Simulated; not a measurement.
C₁₇H₂₆N, a doped nanocrystal cut from the lattice of diamond (N on an inner site): single points at one geometry.

```yaml
crystal:
  periodic: [false, false, false]
  atoms:
    - {symbol: C, position_ang: [-1.337239, -1.341783, -0.485045]}
    - {symbol: C, position_ang: [-1.320041, 0.417886, -2.259594]}
    - {symbol: C, position_ang: [-1.305906, 0.444577, 1.373344]}
    - {symbol: C, position_ang: [0.424228, -1.323135, -2.257682]}
    - {symbol: C, position_ang: [0.447515, -1.305075, 1.374886]}
    - {symbol: N, position_ang: [0.411651, 0.410712, -0.451938]}
    - {symbol: C, position_ang: [0.459759, 2.210564, 1.351045]}
    - {symbol: C, position_ang: [2.209702, 0.464067, 1.352615]}
    - {symbol: C, position_ang: [0.468161, 0.470924, 3.147061]}
    - {symbol: C, position_ang: [-2.221608, -0.469925, -1.391286]}
    - {symbol: C, position_ang: [-0.462757, -2.225443, -1.389397]}
    - {symbol: C, position_ang: [-0.445424, -0.451122, -3.163777]}
    - {symbol: C, position_ang: [-0.469166, -0.471095, 0.460582]}
    - {symbol: C, position_ang: [-0.436132, 1.268660, -1.361027]}
    - {symbol: C, position_ang: [-0.423520, 1.337195, 2.253222]}
    - {symbol: C, position_ang: [1.272184, -0.436278, -1.359362]}
    - {symbol: C, position_ang: [1.337140, -0.419858, 2.254975]}
    - {symbol: C, position_ang: [1.326693, 1.328454, 0.471382]}
    - {symbol: H, position_ang: [-1.970083, -1.975039, 0.170878]}
    - {symbol: H, position_ang: [-1.945831, 1.115623, -2.863599]}
    - {symbol: H, position_ang: [-1.925592, -0.222588, 2.000555]}
    - {symbol: H, position_ang: [-2.008577, 1.076372, 0.793926]}
    - {symbol: H, position_ang: [1.123898, -1.948162, -2.860186]}
    - {symbol: H, position_ang: [-0.218791, -1.925962, 2.001803]}
    - {symbol: H, position_ang: [1.081887, -2.006461, 0.796704]}
    - {symbol: H, position_ang: [-0.151339, 2.921871, 0.765206]}
    - {symbol: H, position_ang: [1.142196, 2.822343, 1.983473]}
    - {symbol: H, position_ang: [2.922164, -0.146673, 0.767756]}
    - {symbol: H, position_ang: [2.820122, 1.148078, 1.984638]}
    - {symbol: H, position_ang: [-0.151848, -0.149638, 3.820525]}
    - {symbol: H, position_ang: [1.111620, 1.116404, 3.780332]}
    - {symbol: H, position_ang: [-2.833578, -1.125880, -2.041645]}
    - {symbol: H, position_ang: [-2.925153, 0.151366, -0.807775]}
    - {symbol: H, position_ang: [-1.116863, -2.839168, -2.039976]}
    - {symbol: H, position_ang: [0.159162, -2.927287, -0.804562]}
    - {symbol: H, position_ang: [-1.075567, -1.083216, -3.820520]}
    - {symbol: H, position_ang: [0.190949, 0.185584, -3.808567]}
    - {symbol: H, position_ang: [-1.054114, 1.944386, -0.738720]}
    - {symbol: H, position_ang: [0.292163, 1.878283, -1.939279]}
    - {symbol: H, position_ang: [-1.074762, 1.988657, 2.875285]}
    - {symbol: H, position_ang: [1.949027, -1.051759, -0.735689]}
    - {symbol: H, position_ang: [1.880594, 0.292723, -1.938017]}
    - {symbol: H, position_ang: [1.989258, -1.069155, 2.878410]}
    - {symbol: H, position_ang: [1.902318, 1.904470, -0.298860]}
basis:
  gaussian: {orbitals: def2-SVP, initial_orbitals: start.molden}
magnetization: {spin_polarized: true, initial_magnetization: 1}
correlation: {method: mp2}
scf: {omitted_lower_state_checks: [starts]}
output: {orbitals: {seedname: orbitals}}
```

The file start.molden holds the orbitals of an earlier run on this structure, at another level or in another basis.

```sh
$ dft run in.yaml --threads 2 --pin off --events-out ev --progress --plain --max-ram 31744MiB --backend cuda --devices 0, --max-vram 18GiB
```

It prints (some lines left out):

```
Functional definition: HF
3979 factors; integrals over basis functions are off by at most 1.0e-3 eV
mean field evaluation 1: about -19389.6724 eV, gradient 2.8e1 eV
mean field evaluation 2: about -19392.1473 eV, gradient 1.8e0 eV
mean field evaluation 4: about -19392.2657 eV, gradient 4.2e-1 eV
mean field evaluation 8: about -19392.2899 eV, gradient 2.5e-3 eV
mean field -19392.28987730 eV, -712.6535084247 hartree, gradient 2.6e-6 eV, S^2 0.753312; 0 other end points of the search recorded, 0 dependent functions left out
18 core orbitals not correlated: weight in the atoms' cores, before any rotation towards them, 1.000 or more for the frozen orbitals, at most 0.000 for the correlated occupied ones
reference -19392.28987730 eV, -712.6535084247 hartree; 50, 49 occupied and 314, 315 virtual orbitals, 3979 factors
second order -70.35976840 eV of doubles, -0.00000000 eV of singles
Total energy: -19462.64964570 eV, -715.2391822216 hartree
Checks for a lower state left out: starts
```

It took 6 s on 2 threads of AMD EPYC 7R13 on a shared host and a share (18 GiB) of an NVIDIA H100 80GB HBM3, peak host memory 1 GiB.

As the first input, with `gaussian: {orbitals: def2-TZVP, fitting: {mean_field: def2-universal-jkfit}, initial_orbitals: start.molden}`, `hamiltonian: {xc: pbe0, dispersion: d4}`, `output: {forces: true, orbitals: {seedname: orbitals}}` and without the key `correlation` (abridged; 13 s):

```
Functional definition: PBE0
mean field -19524.08056530 eV, -717.4967268775 hartree, gradient 2.0e-5 eV, S^2 0.750783
Total energy: -19525.71814752 eV, -717.5569069142 hartree
Atom 0 force    -0.037876    -0.037256     0.125243 eV/Å
Atom 1 force    -0.090569     0.028123    -0.096337 eV/Å
Atom 2 force    -0.106232    -0.022251    -0.059329 eV/Å
Atom 3 force     0.028962    -0.087854    -0.095330 eV/Å
Atom 4 force    -0.021732    -0.104813    -0.058496 eV/Å
Atom 5 force     0.092642     0.092317     0.362554 eV/Å
Atom 6 force    -0.024258     0.149321     0.088020 eV/Å
Atom 7 force     0.148682    -0.025971     0.087989 eV/Å
Atom 8 force     0.029635     0.030532     0.060245 eV/Å
Atom 9 force    -0.067654    -0.007975    -0.006038 eV/Å
Atom 10 force    -0.008987    -0.068111    -0.007011 eV/Å
Atom 11 force    -0.007838    -0.008951    -0.042223 eV/Å
Atom 12 force     0.119015     0.118745    -0.104973 eV/Å
Atom 13 force     0.185178     0.127757     0.168440 eV/Å
Atom 14 force    -0.034035     0.030317     0.039080 eV/Å
Atom 15 force     0.130288     0.186120     0.169583 eV/Å
Atom 16 force     0.031817    -0.034889     0.039805 eV/Å
Atom 17 force    -0.266084    -0.266763    -0.658370 eV/Å
Atom 18 force     0.208486     0.208234    -0.227202 eV/Å
Atom 19 force     0.248928    -0.235799     0.242866 eV/Å
Atom 20 force     0.174636     0.209100    -0.186334 eV/Å
Atom 21 force     0.210552    -0.208889     0.204679 eV/Å
Atom 22 force    -0.236200     0.248312     0.241906 eV/Å
Atom 23 force     0.208807     0.174854    -0.186177 eV/Å
Atom 24 force    -0.211191     0.209500     0.204161 eV/Å
Atom 25 force     0.178328    -0.197677     0.169648 eV/Å
Atom 26 force    -0.232506    -0.216292    -0.270667 eV/Å
Atom 27 force    -0.197271     0.179425     0.170695 eV/Å
Atom 28 force    -0.216437    -0.232803    -0.270383 eV/Å
Atom 29 force     0.175073     0.174888    -0.187947 eV/Å
Atom 30 force    -0.212149    -0.213244    -0.190877 eV/Å
Atom 31 force     0.196724     0.209119     0.209589 eV/Å
Atom 32 force     0.211391    -0.185566    -0.171389 eV/Å
Atom 33 force     0.208510     0.196782     0.210279 eV/Å
Atom 34 force    -0.185395     0.210524    -0.171212 eV/Å
Atom 35 force     0.201304     0.202420     0.203228 eV/Å
Atom 36 force    -0.185157    -0.184627     0.177092 eV/Å
Atom 37 force     0.207202    -0.189464    -0.246431 eV/Å
Atom 38 force    -0.322078    -0.176118     0.188224 eV/Å
Atom 39 force     0.220982    -0.215325    -0.240509 eV/Å
Atom 40 force    -0.191864     0.206221    -0.248772 eV/Å
Atom 41 force    -0.175589    -0.322232     0.188501 eV/Å
Atom 42 force    -0.215401     0.220560    -0.241168 eV/Å
Atom 43 force    -0.170638    -0.170301     0.415350 eV/Å
Dipole moment:    -0.118506    -0.118637     0.061365 e Å
Checks for a lower state left out: starts
```

The first input with `gaussian: {orbitals: def2-TZVP, fitting: {mean_field: def2-universal-jkfit}, initial_orbitals: start.molden}`, `hamiltonian: {xc: hf}` and without the key `correlation` (abridged; 6.5 s):

```
Functional definition: HF
mean field -19413.06365221 eV, -713.4169305716 hartree, gradient 1.9e-5 eV, S^2 0.752033
Total energy: -19413.06365221 eV, -713.4169305716 hartree
Checks for a lower state left out: starts
```

Geometry: r2SCAN-D4/def2-SVP.

Correlated methods freeze 18 core orbitals. Single mean-field runs in def2-TZVP are fitted with def2-universal-jkfit.
